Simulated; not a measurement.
Values are calculated unless marked as measured or tabulated.
Rg, configuration [Rn] 5f14 6d10 7s1 (a chosen configuration; the ground configuration is not known).

Level of theory: Dirac Kohn-Sham, PBEsol, spin-unpolarised, spherical densities, point nucleus (a radial shooting solver on a logarithmic mesh with Libxc functionals).

Energy parts (hartree):
| part | energy |
|---|---|
| total | -46335.8820 |
| kinetic | 67012.6236 |
| electron-nucleus | -129225.7109 |
| Hartree | 16559.7164 |
| exchange-correlation | -682.5111 |

Orbitals (lengths in bohr, moments of r in powers of bohr; <r^-3> diverges for s and p1/2; r(max) is where P^2 peaks):
orbital,occ.,eigenvalue (hartree),<1/r>,r(max),<r^-3>,<r^4>,small-component weight
1s1/2,2,-6912.652,187.5,0.005328,-,6.456e-08,2.04e-01
2s1/2,2,-1398.368,49.92,0.03500,-,7.808e-06,5.02e-02
2p1/2,2,-1353.645,49.50,0.02306,-,4.154e-06,5.03e-02
2p3/2,4,-973.2633,28.44,0.03496,71510,0.00001223,3.81e-02
3s1/2,2,-373.0754,17.39,0.1009,-,0.0002826,1.76e-02
3p1/2,2,-353.3529,17.19,0.09214,-,0.0002312,1.75e-02
3p3/2,4,-261.5349,11.57,0.1152,19350,0.0005033,1.39e-02
3d3/2,4,-233.8873,11.47,0.08714,3504,0.0003033,1.38e-02
3d5/2,6,-218.1180,10.64,0.09278,2350,0.0003692,1.30e-02
4s1/2,2,-105.6911,7.359,0.2237,-,0.005337,6.82e-03
4p1/2,2,-96.47389,7.208,0.2186,-,0.005206,6.70e-03
4p3/2,4,-70.42030,5.300,0.2610,5644,0.01017,5.30e-03
4d3/2,4,-57.02499,5.133,0.2470,998.4,0.009669,5.07e-03
4d5/2,6,-52.80516,4.835,0.2579,645.5,0.01136,4.78e-03
4f5/2,6,-35.20861,4.620,0.2110,175.1,0.009379,4.43e-03
4f7/2,8,-33.97236,4.509,0.2156,158.8,0.01011,4.31e-03
5s1/2,2,-26.95013,3.382,0.4464,-,0.07817,2.57e-03
5p1/2,2,-22.94064,3.253,0.4520,-,0.08662,2.44e-03
5p3/2,4,-15.53656,2.514,0.5321,1595,0.1690,1.87e-03
5d3/2,4,-9.96857,2.309,0.5509,253.7,0.2268,1.63e-03
5d5/2,6,-8.92278,2.185,0.5736,160.4,0.2696,1.52e-03
5f5/2,6,-2.40106,1.800,0.6215,31.41,0.6340,1.08e-03
5f7/2,8,-2.18719,1.753,0.6343,27.92,0.7046,1.04e-03
6s1/2,2,-4.64409,1.484,0.8904,-,1.423,7.44e-04
6p1/2,2,-3.24922,1.359,0.9400,-,1.972,6.42e-04
6p3/2,4,-1.76851,1.037,1.140,294.1,4.809,4.22e-04
6d3/2,4,-0.30039,0.7433,1.397,26.02,24.80,2.18e-04
6d5/2,6,-0.20015,0.6743,1.493,14.51,40.22,1.80e-04
7s1/2,1,-0.31596,0.5037,2.146,-,87.93,9.73e-05
7p1/2,0,-0.08653,0.3664,2.682,-,404.6,4.81e-05

The highest occupied level is 6d5/2 at -5.446 eV. The density falls to 0.001 e/bohr^3 at r = 4.36 bohr. Summed over all electrons, <r^2> = 78.62 bohr^2, which gives a Langevin (diamagnetic) susceptibility term of -62.3 x 10^-6 cm^3/mol.

The run behind this took 0.25 s of wall time on one thread of Arm Neoverse V2. The host was shared with other jobs, which can slow a run.
